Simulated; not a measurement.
Reactions of C$_{2}$H$_{6}$AlFS, SMILES `[CH3][AlH][S]CF`.

Calculated with an electronic-structure code (gas phase, PBE0-D4/def2-TZVP geometries, no zero-point term in ΔE). CCSD(T)/CBS is the MP2 limit (def2-TZVPP, def2-QZVPP) plus CCSD(T) − MP2 in def2-TZVPP, frozen cores. This one scheme is used for every species. def2 core potentials past Kr. For Br, Se, Te outer-core shells are correlated without core-valence functions, which leaves a few kJ/mol of doubt a bond. Scalar relativity is left out up to krypton. Each species was taken in one conformer, which may not be the lowest. Close contacts that the SMILES don't draw, and that count in the energies: Al···F 2.00 Å in `FC[S][AlH2]`.

Question: Order these by ΔE at CCSD(T)/CBS, lowest first. (An estimate is asked.)
A. `[CH3][AlH][S]CF` + `[SiH3][SeH]` → `FC[Se][SiH3]` + `[CH3][AlH][SH]`
B. `[CH3][AlH][S]CF` + `C[SiH2]N` → `[CH3][AlH][NH][SiH2]C` + `FCS`
C. `[CH3][AlH][S]CF` + HBr → `[CH3][AlH][Br]` + `FCS`
D. `[CH3][AlH][S]CF` + `C=CBr` → `C=[C](Br)[AlH][CH3]` + `FCS`
E. `[CH3][AlH][S]CF` + `BC=C` → `B[C](=C)[AlH][CH3]` + `FCS`
F. `[CH3][AlH][S]CF` + `OB(O)[TeH]` → `C[Te]B(O)O` + `FC[S][AlH2]`
G. `[CH3][AlH][S]CF` + `O[SiH2]O` → `[CH3][AlH][O][SiH2]O` + `FCS`

Answer: C (-13.6 kcal/mol), G (-11.6 kcal/mol), A (-1.5 kcal/mol), B (+1.4 kcal/mol), F (+5.2 kcal/mol), D (+23.0 kcal/mol), E (+27.4 kcal/mol).

Largest T1 diagnostic: 0.012, for `OB(O)[TeH]`.

Wall times of runs on species here (2 to 15 atoms): PBE0-D4/def2-TZVPP single point (18 runs), 0.5 to 4.1 s each; PBE0-D4/def2-TZVP vibrational analysis (14 runs), 3.5 s to 2.7 min each. They ran on 2 to 4 threads of various AMD EPYC, Arm Neoverse and Intel Xeon processors (where recorded). Some hosts were shared, so the times are rough. The program was a development build.
